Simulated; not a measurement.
Program: an electronic-structure code.

The input (input.yaml):

```yaml
crystal:
  periodic: [false, false, false]
  atoms:
    - { symbol: Mg, position_ang: [-1.13839, -0.042156, -1.349559] }
    - { symbol: "N", position_ang: [0.762816, 0.275927, -0.822803] }
    - { symbol: Cl, position_ang: [-2.846766, -0.189805, -2.761713] }
    - { symbol: H, position_ang: [-1.200646, -0.335889, 0.562368] }
    - { symbol: Si, position_ang: [0.246933, -0.124177, 1.22338] }
    - { symbol: H, position_ang: [1.497177, -0.36484, -1.146246] }
    - { symbol: H, position_ang: [1.169922, 1.213721, -0.916771] }
    - { symbol: H, position_ang: [1.221874, -1.266659, 1.139519] }
    - { symbol: H, position_ang: [-0.397148, -0.45307, 2.567487] }
    - { symbol: H, position_ang: [0.684329, 1.286846, 1.50444] }
basis:
  gaussian: { orbitals: def2-mTZVP }
hamiltonian:
  xc: pbe
  dispersion: d4
neb:
  order_check: false
  images: 9
  f_tol: 0.03
  max_iterations: 8
  final_atoms:
    - { symbol: Mg, position_ang: [-0.87734262, -0.12219461, -0.37680372] }
    - { symbol: "N", position_ang: [0.76609665, 0.40066543, -1.73588716] }
    - { symbol: Cl, position_ang: [-2.42211577, -0.19695907, -2.04355579] }
    - { symbol: H, position_ang: [1.71237703, 0.55068547, -1.36882299] }
    - { symbol: Si, position_ang: [-0.25417202, -0.35187485, 2.11714093] }
    - { symbol: H, position_ang: [0.83138938, -0.32774955, -2.45685153] }
    - { symbol: H, position_ang: [0.49895058, 1.25035017, -2.24714506] }
    - { symbol: H, position_ang: [0.81923352, -1.38365343, 2.37089577] }
    - { symbol: H, position_ang: [-1.38634181, -0.73627834, 3.03192958] }
  initial_path: idpp
```

Command:

```bash
$ dft run input.yaml --threads 2 --pin off --max-ram 3072MiB --backend cpu --events-out ev --progress --plain --runs-dir out
```

What does the program answer?

The input was rejected before any iteration.

```
Error: invalid value for `neb.final_atoms`: lists 9 atoms but crystal.atoms has 10 — the final endpoint must contain the same atoms in the same order
```

Time and hardware: the PBE-D4/def2-mTZVP path search behind this (10 atoms in its input) lasted 0.03 s of wall time on 2 threads of Arm Neoverse V1. The host was shared, and the program was a development build.
